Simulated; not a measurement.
The gradient vanishes at this geometry of [CCl2]+.

```xyz
3

C      0.0000     0.0000    -0.4053
Cl     1.4763     0.0000     0.2027
Cl    -1.4763     0.0000     0.2027
```
Charge +1, spin multiplicity 2.

Q: Is this stationary point a minimum or a saddle point for PBE-D3(BJ)/def2-TZVP, unrestricted? Give the evidence from the Hessian.

A: Minimum. Modes (cm⁻¹): 338, 727, 1213. The finite-difference Hessian keeps the D3 coordination weights fixed. At this point <S²> = 0.75.
